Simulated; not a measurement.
Cf3+, configuration [Rn] 5f9.

Calculated with a radial shooting solver on a logarithmic mesh with Libxc functionals: non-relativistic Kohn-Sham, PBE, spin-unpolarised, spherical densities, point nucleus; relativity is left out, which matters for an element this heavy.

Energy parts (eV):
| part | energy |
|---|---|
| total | -811450.83 |
| kinetic | 811298.62 |
| electron-nucleus | -1922776.36 |
| Hartree | 313149.92 |
| exchange-correlation | -13123.02 |

Orbitals (lengths in bohr, moments of r in powers of bohr; <r^-3> diverges for s and p1/2):
| orbital | occ. | eigenvalue (eV) | <r^-3> |
|---|---|---|---|
| 1s | 2 | -114574.8 | - |
| 2s | 2 | -20150.05 | - |
| 2p | 6 | -19538.76 | 34280 |
| 3s | 2 | -5202.107 | - |
| 3p | 6 | -4898.858 | 7868 |
| 3d | 10 | -4332.258 | 1442 |
| 4s | 2 | -1373.726 | - |
| 4p | 6 | -1230.502 | 2096 |
| 4d | 10 | -962.5867 | 356.0 |
| 4f | 14 | -588.7760 | 95.06 |
| 5s | 2 | -320.5674 | - |
| 5p | 6 | -262.7743 | 528.3 |
| 5d | 10 | -160.4362 | 76.28 |
| 6s | 2 | -64.3047 | - |
| 6p | 6 | -47.9825 | 82.78 |
| 5f | 9 | -40.6115 | 11.67 |
| 6d | 0 | -24.5073 | 7.039 |
| 7s | 0 | -20.3828 | - |

The highest occupied level is 5f at -40.611 eV. The density falls to 0.001 e/bohr^3 at r = 3.43 bohr. The electron density at the nucleus is 6.808e+05 e/bohr^3.

Time and hardware: the calculation behind this took 0.21 s of wall time on one thread (processor not recorded).
